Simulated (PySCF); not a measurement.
Species: C7H13NSSi.
SMILES with atom numbers: `[CH3:1][CH:2]([CH3:3])[S:4][C@@H:5]1[CH2:6][Si@@H:7]1[CH2:8][C:9]#[N:10]`

Probes without a nucleus sit at each ring's centroid and 1 Å off its mean plane on both sides; NICS is minus the shielding there, NICSzz its component along the normal. Level: GIAO PBE0/pcSseg-1 (PySCF, non-relativistic, gas phase) on the GFN2-xTB geometry, one conformer.

Ring bond lengths (Å), with Mayer bond orders in brackets: C5–C6 1.535 (0.87), C6–Si7 1.880 (0.97), Si7–C5 1.898 (0.87).

Problem. Give the NICS values of each ring in ppm.

Solution. 
| ring | type | NICS(0) | NICS(1), two faces | NICS(1)zz, two faces | rms pucker (Å) | centre to ring atoms, mean (Å) |
| --- | --- | --- | --- | --- | --- | --- |
| C5–C6–Si7 | 3-membered ring with Si; formal bonds all single | -25.2 | -7.3 / -8.1 | -11.6 / -17.2 | 0.00 | 1.02 |

Problem. What can be read from them?

Solution. 
- C5–C6–Si7: mean NICS(1)zz -14.4 ppm, shielded. C5, C6, Si7 have four or more neighbours, and the NICS criterion for π rings isn't applied. The two faces differ by 5.6 ppm, so no symmetry operation interchanges them. NICS(0) lies 18 ppm below the mean NICS(1).

Problem. List the ring angles and the Hirshfeld charges of the ring atoms.

Solution. 
- C5–C6–Si7: C5 65.4° (-0.127 e), C6 66.7° (-0.166 e), Si7 47.9° (+0.347 e); sum 180.0° against 180° for a flat convex ring.

Problem. What are the shieldings of the ring atoms and their hydrogens in the same run (means over atoms taken as equivalent)?

Solution. 
```json
{"atoms": "C5", "environment": "sp3 carbon bound to sulfur", "σ isotropic (ppm)": "166.9"}
{"atoms": "C6", "environment": "sp3 carbon bound to silicon", "σ isotropic (ppm)": "183.3"}
{"atoms": "Si7", "environment": "SiH silicon", "σ isotropic (ppm)": "456.2"}
{"atoms": "H on C5", "environment": "methine hydrogen", "σ isotropic (ppm)": "29.79"}
{"atoms": "H on C6", "environment": "methylene hydrogen", "σ isotropic (ppm)": "31.01"}
{"atoms": "H on C6", "environment": "methylene hydrogen", "σ isotropic (ppm)": "30.50"}
{"atoms": "H on Si7", "environment": "Si–H hydrogen", "σ isotropic (ppm)": "28.00"}
```

The values belong to the conformer `[CH3:1][CH:2]([CH3:3])[S:4][C@@H:5]1[CH2:6][Si@@H:7]1[CH2:8][C:9]#[N:10]`: C1–C2–S4–C5 -68°, C2–S4–C5–C6 174°, C6–Si7–C8–C9 98°.

Cost: the PBE0/pcSseg-1 NMR shielding run behind this (23 atoms in its input) took 2 min of wall time on one thread of Arm Neoverse N1, with a peak memory of 1.2 GiB. The host was shared, so the time is rough.
